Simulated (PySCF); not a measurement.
Some computed properties have been withheld. Give your best values.

Species: GaMe2(S2COMe), C4H9GaOS2.
SMILES: `COC1[S][Ga]([CH3])([CH3])<-[S]=1`

```csv
property,level,value
"rotational constants A, B, C",PBE0-D3(BJ)/def2-SVP,"1.923, 0.683, 0.639 GHz"
dipole moment,CAM-B3LYP/def2-SVPD,?
HOMO energy,CAM-B3LYP/def2-SVPD,?
LUMO energy,CAM-B3LYP/def2-SVPD,?
lowest singlet excitation,TDDFT CAM-B3LYP/def2-SVPD,?
strongest line among the 15 lowest singlet transitions,TDDFT CAM-B3LYP/def2-SVPD,"S13 at 7.00 eV (177 nm, f = 0.163)"
lowest triplet excitation (Tamm–Dancoff),TDA CAM-B3LYP/def2-SVPD,3.43 eV
static isotropic polarisability,CAM-B3LYP/def2-SVPD,123.9 au
electronic spatial extent ⟨r²⟩ about the centre of nuclear charge,CAM-B3LYP/def2-SVPD,?
13C chemical shifts (computed TMS as zero) by class,GIAO B3LYP/pcSseg-1 (pcSseg-2 on Ga),?
1H chemical shifts (computed TMS as zero) by class,GIAO B3LYP/pcSseg-1 (pcSseg-2 on Ga),"3.97 (3 H), 0.21 (6 H) ppm"
"isotropic shieldings of nuclei other than C and H, by class",GIAO B3LYP/pcSseg-1 (pcSseg-2 on Ga),?
```

Gas-phase values; electronic properties from PySCF, density fitting. Geometry: PBE0-D3(BJ)/def2-SVP, one conformer, isolated molecule. Relativistic effects, spin–orbit coupling among them, are left out although an element past zinc is present. Atoms bound to Ga lack the heavy atom's spin–orbit term in their shielding, so their NMR values are less reliable. NMR classes are plain means over equivalent atoms (diastereotopic ones count apart unless rotation or inversion swaps them), as if these changed places fast; in this geometry the members of some classes differ.

(1) Give the electronic spatial extent ⟨r²⟩ about the centre of nuclear charge.

(2) Give the dipole moment.

(3) What is the lowest singlet excitation?

(4) The HOMO energy?

(5) Give the 13C chemical shifts (computed TMS as zero) by class.

(6) The isotropic shieldings of nuclei other than C and H, by class?

(7) What is the LUMO energy?

Answers

(1) 1947 bohr².

(2) 2.23 D.

(3) 4.34 eV (286 nm, f = 0.000).

(4) -8.39 eV.

(5) 242.5 (1 C), 60.3 (1 C), -2.5 (2 C) ppm.

(6) 66 (1 O), 233 (2 S), 1399 (1 Ga) ppm.

(7) -0.62 eV.

The dipole equals about 7.5 × 10⁻³⁰ C·m (1 D = 3.33564 × 10⁻³⁰ C·m). No computed singlet falls in the visible range (750 to 380 nm, 1.65 to 3.26 eV); S1 lies 1.08 eV above its blue end. The vertical singlet–triplet gap S1 − T1 is 0.91 eV (TDDFT singlet less Tamm–Dancoff triplet; S1: HOMO−1→LUMO, weight 0.98; T1: HOMO→LUMO, weight 0.97). The 15 singlets span 4.34 to 7.07 eV, and their oscillator strengths add up to 0.58. With B = h/(8π²I), that is 505.379 GHz u Å² over I, the principal moments of inertia are 262.8, 739.7 and 790.3 u Å² (most abundant isotopes); the inertial defect Ic − Ia − Ib is -212.2 u Å² (zero for a rigid planar frame, negative otherwise). The rotational constants make it an asymmetric top with κ = (2B − A − C)/(A − C) = -0.93, nearer the prolate limit (−1).

For the geometry optimisation (PBE0-D3(BJ)/def2-SVP), hardware: one thread, Arm Neoverse N1 (aarch64), shared host with 64 logical CPUs at a one-minute load of 59. Cost: 5.3 min wall, 0.85 GiB resident at most.
